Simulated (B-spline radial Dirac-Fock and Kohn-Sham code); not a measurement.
Auger decay of the N4 hole in At⁵⁺

System: the At⁵⁺ ion in the configuration [Xe] 4f14 5d10 6s2.

Level of theory: independent-particle radiative and Coulomb Auger rates from relativistic LDA hole-state orbitals, with Dirac-Fock energies; a radial B-spline solver. Kinetic energies are configuration averages from the vacuum level; the two-hole energies are estimated from single-hole states.

```tsv
transition	kinetic energy (eV)	width (meV)	share (%)
N4-N6N6	17.59	414	6.1
N4-N6N7	22.99	1340	19.7
N4-N7N7	30.16	26.1	0.4
N4-N6O1	35.42	673	9.9
N4-N7O1	41.71	54.6	0.8
N4-N6O2	88.63	564	8.3
N4-N7O2	94.70	99.5	1.5
N4-N6O3	119.7	760	11.2
N4-N7O3	126.0	48.7	0.7
N4-N6O4	199.4	697	10.2
N4-N6O5	203.6	729	10.7
N4-N7O4	205.5	767	11.3
N4-O1O4	208.4	71.3	1.0
N4-N7O5	210.0	32.5	0.5
N4-N6P1	238.5	126	1.9
N4-O2O4	262.3	43.2	0.6
N4-O3O4	290.9	90.4	1.3
N4-O4O4	369.1	51.6	0.8
N4-O4O5	373.0	102	1.5
```

Coster-Kronig rates are the weakest part of this model and often come out 1.5 to 2.5 times too large. The listed channels hold 98 % of the non-radiative rate. Summed by principal shells, of 6.80 eV in all: NNO 65.1 %, NNN 26.2 %, NOO 6.6 %, NNP 2.0 %.

Values without a named source are computed, but for edge energies of neutral atoms, which are taken from tables.
